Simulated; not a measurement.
All-electron atom: Am14+ in [Hg] 6p1.

Calculated with a radial shooting solver on a logarithmic mesh with Libxc functionals: scalar-relativistic Kohn-Sham, BLYP, spin-polarised, spherical densities, finite nucleus; open shells are filled with parallel spins first (spin-orbit coupling, left out, can overturn this in heavy ions); Fermi nuclear charge, rms radius 5.9048 fm.

Energy parts (hartree):
part                       energy
total                 -30315.2545
kinetic                36108.4139
electron-nucleus      -76392.8172
Hartree                10460.8450
exchange-correlation    -491.6963

Orbitals (lengths in bohr, moments of r in powers of bohr; <r^-3> diverges for s and p1/2; r(max) is where P^2 peaks):
1s up: occ. 1; eigenvalue (hartree) -4618.099; r(max) 0.007663
1s down: occ. 1; eigenvalue (hartree) -4618.096; r(max) 0.007663
2s up: occ. 1; eigenvalue (hartree) -881.9136; r(max) 0.04596
2s down: occ. 1; eigenvalue (hartree) -881.9121; r(max) 0.04596
2p up: occ. 3; eigenvalue (hartree) -726.4437; r(max) 0.03962; <r^-3> 54510
2p down: occ. 3; eigenvalue (hartree) -726.4413; r(max) 0.03962; <r^-3> 54510
3s up: occ. 1; eigenvalue (hartree) -231.9999; r(max) 0.1303
3s down: occ. 1; eigenvalue (hartree) -231.9980; r(max) 0.1303
3p up: occ. 3; eigenvalue (hartree) -189.1523; r(max) 0.1339; <r^-3> 13390
3p down: occ. 3; eigenvalue (hartree) -189.1502; r(max) 0.1339; <r^-3> 13390
3d up: occ. 5; eigenvalue (hartree) -153.6679; r(max) 0.1096; <r^-3> 1444
3d down: occ. 5; eigenvalue (hartree) -153.6659; r(max) 0.1096; <r^-3> 1444
4s up: occ. 1; eigenvalue (hartree) -67.05994; r(max) 0.2895
4s down: occ. 1; eigenvalue (hartree) -67.05684; r(max) 0.2895
4p up: occ. 3; eigenvalue (hartree) -53.05720; r(max) 0.3108; <r^-3> 3591
4p down: occ. 3; eigenvalue (hartree) -53.05396; r(max) 0.3108; <r^-3> 3591
4d up: occ. 5; eigenvalue (hartree) -39.56562; r(max) 0.3135; <r^-3> 355.8
4d down: occ. 5; eigenvalue (hartree) -39.56211; r(max) 0.3135; <r^-3> 355.8
4f up: occ. 7; eigenvalue (hartree) -25.51968; r(max) 0.2702; <r^-3> 80.88
4f down: occ. 7; eigenvalue (hartree) -25.51612; r(max) 0.2702; <r^-3> 80.89
5s up: occ. 1; eigenvalue (hartree) -22.03367; r(max) 0.5941
5s down: occ. 1; eigenvalue (hartree) -22.02586; r(max) 0.5941
5p up: occ. 3; eigenvalue (hartree) -17.53298; r(max) 0.6590; <r^-3> 921.1
5p down: occ. 3; eigenvalue (hartree) -17.52449; r(max) 0.6590; <r^-3> 921.5
5d up: occ. 5; eigenvalue (hartree) -12.89133; r(max) 0.7322; <r^-3> 79.90
5d down: occ. 5; eigenvalue (hartree) -12.87855; r(max) 0.7321; <r^-3> 80.12
6s up: occ. 1; eigenvalue (hartree) -9.67009; r(max) 1.165
6s down: occ. 1; eigenvalue (hartree) -9.61925; r(max) 1.162
6p up: occ. 1; eigenvalue (hartree) -8.14393; r(max) 1.313; <r^-3> 271.8
6p down: occ. 0; eigenvalue (hartree) -8.08671; r(max) 1.311; <r^-3> 272.5

The highest occupied level is 6p up at -221.61 eV. The spin density at the nucleus is -25.65 e/bohr^3 (1s -3.60, 2s 1.21, 3s 1.30, 4s 0.68, 5s 0.31, 6s -25.54).

Cost: the calculation behind this took 0.4 s (wall time) on one thread (processor not recorded).
